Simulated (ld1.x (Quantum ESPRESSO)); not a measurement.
**LDA (PZ) RRKJ dataset for Am (Z = 95), scalar-relativistic all-electron reference.**

ld1.x (Quantum ESPRESSO) 7.5 input, shortened:

```
&input
   title='Am', zed=95., rel=1, dft='PZ', iswitch=3,
   config='[Rn] 5f7 6d0 7s2 7p0'
 /
 &inputp
   pseudotype=2, tm=.false., rho0=0.01, lloc=2,
   nlcc=.true., rcore=0.60
 /
4
6S  1  0   2.00   0.00  1.55  1.55  0.0
6P  2  1   6.00   0.00  2.35  2.35  0.0
5F  4  3   7.00   0.00  1.30  1.30  0.0
6D  3  2   0.00   0.00  3.05  3.05  0.0
 &test
   configts(1)='5f7 6s2 6p6 6d0 7s2 7p0'
 /
```

Occupied shells without a wave of their own: 7s. They enter only through the test configuration that unscreens the potential, and ld1.x also counts them in the model core charge.

- Cutoffs needed: 110 Ry and 120 Ry (the cutoffs (Ry, on a coarse ladder) from which the occupation-weighted sum of valence levels, in a spherical-Bessel basis at the reference potential, stays within 10 and 1 mRy of its value at 400 Ry)
- Ghost test: no extra level below or beside the all-electron valence levels (s, p, f, d tested) (spherical-Bessel basis up to 400 Ry, 20 bohr box)
- Configuration tests: no test is counted, since the test run did not reproduce the reference configuration

The potential misses its own reference levels by up to 1.0 eV, so it is not fit for use. ld1.x takes every shell without a wave as core, so the model core holds the 7s electrons as well and exchange and correlation see them twice. This cancels in the reference configuration, but the file is broken for other ones, and its errors say nothing about a proper core correction.

The run behind this took 5.6 s of wall time on one thread (processor not recorded).
